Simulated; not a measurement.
Values are calculated unless marked as measured or tabulated.
Task: Spin polarisation of the 2p1 shell in neutral boron. Start: [He] 2s2 2p(up 0.5, down 0.5); electrons of 2p are moved from spin down to spin up, other shells keep equal spins. Level of theory: scalar-relativistic Kohn-Sham, r2SCAN, spin-polarised, spherical densities, finite nucleus; meta-GGA in the generalised Kohn-Sham scheme; Fermi nuclear charge, rms radius of each element as measured or else 0.836 A^(1/3) + 0.57 fm (a radial shooting solver on a logarithmic mesh with Libxc functionals). Estimate the energy gained and the exchange splitting at a moment of 1 Bohr magnetons.

Result: At moment 1 the spin-polarisation energy is -0.372 eV and the 2p exchange splitting 1.450 eV, that is 1.450 eV per Bohr magneton; E = -I m^2/4 would give I = 1.489 eV.

Of two timed runs behind this, the shorter took 0.13 s of wall time and the longer 0.15 s, on one thread (processor not recorded).
